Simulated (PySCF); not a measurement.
From property to molecule

Level of theory: TDDFT CAM-B3LYP/aug-cc-pVDZ excited states, vertical, gas phase (PySCF 2.14.0). Geometry: PBE0-D3(BJ)/def2-SVP.

Each molecule in one low-energy conformer.

**Question.** Give the largest two-photon cross section among the few lowest singlets (linear parallel light, single beam, Lorentzian half width 0.1 eV, states within 0.08 eV summed) and related values for:
- C1=C[C@H]2C=C[C@@H]1C2
- C=C=C[N+](C)(C)C
- CC(=O)OCCCCl
- OB(O)c1ccc(Cl)cc1
- CC(C)(CCl)C(=O)O
- COC(=O)CCCCl

**Answer.** 
```tsv
molecule	S1 (eV)	f(S1)	largest σ (GM)	at photon λ (nm)
C1=C[C@H]2C=C[C@@H]1C2	5.11	0.000	3.9	397
C=C=C[N+](C)(C)C	5.83	0.000	0.7	307
CC(=O)OCCCCl	5.94	0.001	1.0	337
OB(O)c1ccc(Cl)cc1	5.16	0.002	2.4	448
CC(C)(CCl)C(=O)O	5.88	0.001	3.0	345
COC(=O)CCCCl	5.98	0.001	0.5	320
```

Run times: 6 timed runs behind this (inputs of 15 to 19 atoms) needed 39 to 94 s of wall time each (median 77 s), on one thread of various AMD EPYC and Arm Neoverse processors. The hosts were shared with other jobs, which can slow a run.
